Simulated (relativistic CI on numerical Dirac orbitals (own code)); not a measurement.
Computed by Dirac-Coulomb-Breit CI, orbitals from a KLI potential per configuration, model QED (radiative potential, 1s self-energy scaled to tabulated hydrogen-like ionisation energies), unscaled Slater integrals (own radial code, finite nucleus).

The strongest absorption lines from the ground level of an ion, among the configurations computed and to levels below about 341 eV (vacuum wavelength in nm, gf): 4.3179 (4.1), 4.5020 (6.6), 5.9215 (12), 6.0366 (3.1), 6.3689 (3.2), 7.1724 (1.4), 7.3095 (2.1), 7.4780 (1.7).

Q: Which ion is it?
A. Es29+
B. Hs38+
C. No30+
D. No32+

A: D. No32+ has 70 electrons and the ground level 5s²5p⁶5d² ³F2; the strongest line goes to 5s²5p⁶5d5f ³G°3. The pattern of lines fixes the number of electrons, and along that sequence the line energies rise steadily with the charge (about as its square where n changes within one kind of shell, about linearly where n is kept but much faster in heavy ions where fine structure, which grows about as Z⁴, sets the gap, and irregularly where shells cross), which fixes Z. Configurations outside the model, such as inner-shell arrays, can give stronger lines. At this charge energies of transitions that change n are usually good to better than 1 %, and those within a shell (Δn = 0) to a few per cent. Terms inside the open d or f shell come out 10 to 20 % too wide with unscaled integrals.

LS names give the leading component of a level, which can be under half, so a name can repeat, a term be missing and a line seem to break the LS rules.

The calculation behind this took 2.9 s of wall time on one thread of Arm Neoverse N1. The host was shared with other jobs.
